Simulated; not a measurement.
Reactions of CH5ClGeO (`[CH3][GeH]([OH])[Cl]`).

Calculated with an electronic-structure code (gas phase, PBE0-D4/def2-TZVP geometries, no zero-point term in ΔE). CCSD(T)/CBS adds triple-zeta CCSD(T) − MP2 to the extrapolated MP2 energy (def2 sets, frozen cores). This one scheme is used for every species. DFT in def2-TZVPP. Open shells (•) are unrestricted, without spin–orbit coupling. Elements past krypton have def2 core potentials. For Ge, Se, Te outer-core shells are correlated without core-valence functions, which leaves a few kJ/mol of doubt a bond. Scalar relativity is left out up to krypton. One conformer a species, not always the lowest. Close contacts that the SMILES don't draw, and that count in the energies: Cl···Al 2.59 Å in `[OH][Al]([F])[CH2]Cl`; Cl···B 2.32 Å in `CB([SiH3])CCl`.

```tsv
reaction	PBE0-D4 (kcal/mol)	CCSD(T)/CBS(def2) (kcal/mol)
`[CH3][GeH]([OH])[Cl]` + `[OH][Al]([F])[CH2]Cl` → `[OH][GeH]([Cl])[CH2]Cl` + `[CH3][Al]([OH])[F]`	0.9	1.0
`[CH3][GeH]([OH])[Cl]` + `[OH]`• → `[CH3][Ge]([OH])[Cl]`• + H₂O	-38.4	-37.7
`[CH3][GeH]([OH])[Cl]` + `N[SiH](F)[SeH]` → `[CH3][GeH]([OH])[SeH]` + `N[SiH](F)Cl`	-6.1	-6.4
`[CH3][GeH]([OH])[Cl]` + `C[SiH](N)N` → `[CH3][GeH]([NH2])[Cl]` + `C[SiH](N)O`	-6.4	-6.8
`[CH3][GeH]([OH])[Cl]` + H₂S → `[CH3][GeH]([SH])[Cl]` + H₂O	-5.0	-3.9
`[CH3][GeH]([OH])[Cl]` + `CB([SiH3])CCl` → `[OH][GeH]([Cl])[Cl]` + `CCB(C)[SiH3]`	-20.8	-19.9
`[CH3][GeH]([OH])[Cl]` + `BO` → `[CH3][GeH]([OH])[BH]O` + HCl	26.0	26.1
`[CH3][GeH]([OH])[Cl]` + `[SiH3][NH][AlH][TeH]` → `[CH3][GeH]([OH])[TeH]` + `[SiH3][NH][AlH][Cl]`	-7.7	-8.3
`[CH3][GeH]([OH])[Cl]` + `F[C](F)F`• → `[CH3][Ge]([OH])[Cl]`• + `FC(F)F`	-25.7	-25.6
```

Largest T1 diagnostic: 0.014, for `F[C](F)F`•.

Wall-clock times of runs on species here (2 to 16 atoms): PBE0-D4/def2-TZVPP single point (26 runs), 0.2 to 7 s each on 2 to 4 threads; CCSD(T)/def2-TZVPP single point (26 runs), 0.25 s to 10 min each on 2 to 4 threads, plus one NVIDIA H100 GPU for one of the runs. They ran on various AMD EPYC, Arm Neoverse and Intel Xeon processors (where recorded). Some hosts and some GPUs were shared with other jobs. The program was a development build.
